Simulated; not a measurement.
Reactions of `BC1[SiH2]S1`.

Gas-phase electronic energies from the program, PBE0-D4/def2-TZVP geometries. CBS: MP2 limit from def2 TZ/QZ plus the TZ coupled-cluster correction, frozen cores. This one scheme is used for every species. DFT in def2-TZVPP. B3LYP here is the variant with VWN-RPA as its local correlation; programs differ in this. For As outer-core shells are correlated without core-valence functions, which leaves a few kJ/mol of doubt a bond. Scalar relativity is left out up to krypton. Each species was taken in one conformer, which may not be the lowest.

```
                                                                            reaction  CCSD(T)/CBS(def2) (kcal/mol)
                               `BC1[SiH2]S1` + `O[SiH3]` → `[SiH3]OC1[SiH2]S1` + BH₃                          34.0
                    `BC1[SiH2]S1` + `[SiH3]C[AsH2]` → `B[AsH]C[SiH3]` + `C1[SiH2]S1`                             ?
                                     `BC1[SiH2]S1` + `CNBN` → `BNBNC` + `C1[SiH2]S1`                             ?
                         `BC1[SiH2]S1` + `B1N[SiH2]1` → `BN1B[SiH2]1` + `C1[SiH2]S1`                         -11.2
                                     `BC1[SiH2]S1` + `NCCN` → `BNCCN` + `C1[SiH2]S1`                         -28.9
                   `BC1[SiH2]S1` + `N[SiH2][SiH3]` → `BN[SiH2][SiH3]` + `C1[SiH2]S1`                         -23.6
`BC1[SiH2]S1` + `[SiH3][O][AlH][SiH3]` → `[BH2][Al]([SiH3])[O][SiH3]` + `C1[SiH2]S1`                          17.1
           `BC1[SiH2]S1` + `N[Si](F)(F)[SiH3]` → `B[Si](F)(F)[SiH3]` + `NC1[SiH2]S1`                          51.5
```

**Question.** Fill in the missing values. (Estimate.)

**Answer.** The program gave: `BC1[SiH2]S1` + `[SiH3]C[AsH2]` → `B[AsH]C[SiH3]` + `C1[SiH2]S1`: +3.6 kcal/mol; `BC1[SiH2]S1` + `CNBN` → `BNBNC` + `C1[SiH2]S1`: -19.1 kcal/mol.

Largest T1 diagnostic: 0.014, for `B1N[SiH2]1`.

Wall-clock times of runs on species here (4 to 14 atoms): PBE0-D4/def2-TZVPP single point (20 runs), 0.45 to 7.5 s each on 2 to 4 threads; PBE0-D4/def2-TZVP relaxation (20 runs), 2 s to 2.7 min each on 2 to 4 threads; CCSD(T)/def2-TZVPP single point (20 runs), 0.85 s to 4.3 min each on 2 to 4 threads, plus one NVIDIA H100 GPU for one of the runs; PBE0-D4/def2-TZVP vibrational analysis (14 runs), 3.5 s to 3.5 min each on 2 to 4 threads. They ran on various AMD EPYC, Arm Neoverse and Intel Xeon processors (where recorded). Some hosts and some GPUs were shared, and the program was a development build.
